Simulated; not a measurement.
`C=[CH][AlH][F]` + `[SiH3]CBS` → `C=[CH][AlH][CH2][SiH3]` + `FBS`  (redistribution)

Program: an electronic-structure code. Geometries: PBE0-D4/def2-TZVP. ΔE: electronic, gas phase. CCSD(T)/CBS adds triple-zeta CCSD(T) − MP2 to the extrapolated MP2 energy (def2 sets, frozen cores). This one scheme is used for every species. Functionals use def2-TZVPP. One conformer a species, not always the lowest.

`C=[CH][AlH][F]`:

Cartesian coordinates in Å:
```
C -0.003 -0.688 -1.201
C 0.672 -0.153 -0.181
Al -0.339 0.718 1.208
F 0.430 1.399 2.502
H -1.089 -0.641 -1.260
H 0.484 -1.200 -2.030
H 1.757 -0.241 -0.193
H -1.913 0.807 1.156
```

`[SiH3]CBS`:

```xyz
11

Si    0.588    0.121    1.369
C    -0.521   -0.636    0.043
B     0.063   -0.312   -1.352
S    -0.356    1.118   -2.330
H     0.529    1.604    1.294
H     0.131   -0.309    2.717
H     1.998   -0.310    1.185
H    -1.524   -0.232    0.212
H    -0.532   -1.713    0.238
H     0.911   -0.992   -1.852
H    -1.287    1.661   -1.524
```

`C=[CH][AlH][CH2][SiH3]`:

Cartesian coordinates in Å:
```
C 1.452 -1.051 1.528
C 1.296 -1.681 0.361
Al 0.441 -0.801 -1.144
C -0.124 1.058 -0.949
Si -1.733 1.262 -0.030
H 1.915 -1.518 2.396
H 1.118 -0.027 1.680
H 1.660 -2.708 0.311
H 0.176 -1.572 -2.507
H -0.242 1.493 -1.948
H 0.641 1.637 -0.421
H -2.778 0.360 -0.594
H -2.264 2.653 -0.088
H -1.557 0.897 1.403
```

`FBS`:

Cartesian coordinates in Å:
```
F 1.287 -0.965 0.780
B 0.388 -0.378 0.008
S -0.633 0.906 0.735
H 0.282 -0.714 -1.133
H -1.324 1.152 -0.389
```

| level | ΔE (kcal/mol) |
| --- | --- |
| PBE-D4 | 15.5 |
| ωB97X-V | 16.1 |
| PBE | 15.7 |
| PBE0 | 15.9 |
| HF/def2-TZVPP | 16.0 |
| MP2/def2-TZVPP | 17.6 |
| CCSD/def2-TZVPP | 16.6 |
| SCS-MP2/def2-QZVPP | 17.9 |

**Question.** What does CCSD(T)/CBS give? (An estimate is asked.)

**Answer.** Computed: +17.3 kcal/mol. The listed levels differ from it by -1.8, -1.2, -1.6, -1.4, -1.3, 0.3, -0.7, 0.6 kcal/mol.

Largest T1 diagnostic among the species: 0.014.

CCSD(T)/CBS has its own doubt, a few kJ/mol and more with outer-core shells, so smaller differences from it don't rank the levels.

Wall times of runs on species here (5 to 14 atoms): PBE-D4/def2-TZVPP single point (4 runs), 0.7 to 4.2 s each on 2 to 4 threads; PBE0-D4/def2-TZVPP single point (4 runs), 0.65 to 4.9 s each on 2 to 4 threads; MP2/def2-QZVPP single point (3 runs), 10 to 34 s each on 2 to 4 threads; PBE0-D4/def2-TZVP relaxation (4 runs), 3.8 to 63 s each on 2 to 4 threads; CCSD(T)/def2-QZVPP single point, 3.1 min on 2 threads; CCSD(T)/def2-TZVPP single point (4 runs), 4.3 s to 10 min each on 2 to 4 threads. They ran on Arm Neoverse V1 or Arm Neoverse V2 (where recorded). Some hosts were shared, and the program was a development build.
